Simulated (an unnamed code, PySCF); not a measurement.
Zn(Et)2 (C4H10Zn), SMILES C[CH2][Zn][CH2]C.

Geometry optimised at PBE-D3(BJ)/def2-SVP. The isomer is the one that the SMILES or the coordinates give; other isomers of the formula were not compared. One conformer was computed; it need not be the lowest.

Vertical ionisation energy (IE) and electron affinity (EA) in eV. Rows of orbital energies are one-electron estimates. Where ΔSCF, EOM or ADC give a negative EA the extra electron is unbound and the value depends on the basis.

| level | IE | EA |
|---|---|---|
| −ε(HOMO), −ε(LUMO), PBE0/def2-TZVP (PySCF) | 6.51 | 0.06 |
| −ε(HOMO), −ε(LUMO), PBE/def2-TZVP (PySCF) | 5.42 | 0.79 |
| ΔSCF, ωB97X-V/def2-SVPD (unnamed code), final states of multiplicity 2 and 2 | 8.66 | -1.39 |
| ΔSCF, PBE/def2-SVPD (unnamed code), final states of multiplicity 2 and 2 | 8.17 | -0.96 |

### Question
What vertical singlet–triplet gap does ΔSCF give with ωB97X-V/def2-SVPD (unnamed code) and with PBE/def2-SVPD (unnamed code)? (An estimate is asked for; the answer gives what the named calculation found.)

### Answer
5.41 and 4.58 eV (triplet above singlet where positive).
